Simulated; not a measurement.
The numbers below are computed, except where a source is named.
Species: No32+. Configuration: [Xe] 4f14 5d2. Level of theory: scalar-relativistic Kohn-Sham, exchange-only LDA, spin-polarised, spherical densities, point nucleus; open shells are filled with parallel spins first (spin-orbit coupling, left out, can overturn this in heavy ions) (a radial shooting solver on a logarithmic mesh with Libxc functionals).

X-ray form factor f0, the Fourier transform of the density (f0(0) = 70):

sin(theta)/lambda (1/angstrom),f0 (electrons)
0.05,69.869
0.1,69.479
0.15,68.839
0.2,67.962
0.25,66.865
0.3,65.571
0.4,62.493
0.5,58.944
0.6,55.144
0.8,47.531
1,40.699
1.25,33.747
1.5,28.344
2,20.725

The calculation behind this needed 0.3 s on one thread (processor not recorded).
